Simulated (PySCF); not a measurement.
iminoborane (BH2N), SMILES B=N. Atoms are numbered in the order given.

```xyz
4

B      0.0000     0.0000     0.6923
N      0.0000     0.0000    -0.5410
H      0.0000     0.0000     1.8591
H      0.0000     0.0000    -1.5332
```

Geometry: B3LYP-D3(BJ)/def2-TZVPD.

These are HF/def2-TZVPD (PySCF) values and carry that method's errors.

Mulliken values depend strongly on the basis, most of all with diffuse functions as here. Atomic charges (e):

```
atom    IAO  Mulliken  meta-Löwdin
----  -----  --------  -----------
B1     0.20     -0.43         0.13
N2    -0.55      0.09        -0.45
H3     0.03      0.07         0.04
H4     0.32      0.27         0.28
```
